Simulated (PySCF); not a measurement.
Isomers of C4H12AlN. The calculation used PBE0-D3(BJ)/def2-SVP geometry optimisation, gas phase (PySCF). Energies are electronic, without zero-point or thermal terms, for one conformer each. No frequencies were run at this level. Point groups hold within 0.08 Å.

Question: Order them by energy at this level, lowest first, and give relative energies in kJ/mol.
A. AlEt2(NH2) (`C[CH2][Al]([NH2])[CH2]C`)
B. `[CH3:1]/[CH:2]=[CH:3]\[CH2:4][AlH2-:5][NH3+:6]` with C2–C3–C4–Al5 95°, C3–C4–Al5–N6 -40°
C. `[CH3:1][N@H+:2]([AlH3-:3])[CH:4]1[CH2:5][CH2:6]1` with C1–N2–C4–C5 -149°
D. `[CH3:1]/[CH:2]=[CH:3]/[CH2:4][AlH2-:5][NH3+:6]` with C2–C3–C4–Al5 97°, C3–C4–Al5–N6 -47°
E. `[CH3:1][CH2:2][CH2:3][N:4]([CH3:5])[AlH2:6]` with C1–C2–C3–N4 -67°, C2–C3–N4–C5 169°
F. `[NH3+:1][AlH2-:2][CH:3]1[CH2:4][CH2:5][CH2:6]1` with N1–Al2–C3–C4 -132°, Al2–C3–C4–C5 -96°, C3–C4–C5–C6 -21°, C4–C5–C6–C3 21°, Al2–C3–C6–C5 96°
G. `[CH2:1]=[CH:2][CH2:3][N@@H+:4]([CH3:5])[AlH3-:6]` with C1–C2–C3–N4 112°, C2–C3–N4–C5 67°

Answer: A (0.0), B (88.9), D (89.1), E (97.6), F (140.9), G (197.2), C (197.7).

Neighbours about 10 kJ/mol apart or less (C/C=C\[CH2][AlH2-][NH3+] and C/C=C/[CH2][AlH2-][NH3+]; C/C=C/[CH2][AlH2-][NH3+] and CCC[N](C)[AlH2]; C=CC[N@@H+](C)[AlH3-] and C[N@H+]([AlH3-])C1CC1) can change places with a better method, another conformer or zero-point energy. C/C=C\[CH2][AlH2-][NH3+] and C/C=C/[CH2][AlH2-][NH3+] are stereoisomers, 0.2 kJ/mol apart in the conformers taken.

```tsv
SMILES	E (Eh)	E rel (kJ/mol)	dipole (D)	point group	A, B, C (MHz)
C[CH2][Al]([NH2])[CH2]C	-456.27687	0.0	0.68	–	5296, 1357, 1110
C/C=C\[CH2][AlH2-][NH3+]	-456.24303	88.9	4.41	C1	3883, 1743, 1434
C/C=C/[CH2][AlH2-][NH3+]	-456.24296	89.1	4.44	C1	4448, 1458, 1201
CCC[N](C)[AlH2]	-456.23969	97.6	1.29	C1	3562, 2045, 1490
[NH3+][AlH2-][CH]1CCC1	-456.22321	140.9	5.65	–	5778, 1404, 1396
C=CC[N@@H+](C)[AlH3-]	-456.20178	197.2	5.70	C1	5059, 1391, 1178
C[N@H+]([AlH3-])C1CC1	-456.20157	197.7	5.62	C1	4284, 1881, 1427
```

Timing: 7 timed runs behind this (PBE0-D3(BJ)/def2-SVP geometry optimisation; inputs of 18 atoms) took 69 s to 3.2 min of wall time each (median 1.9 min), on one thread of Arm Neoverse V1 (where recorded). Some hosts were shared with other jobs, which can slow a run.
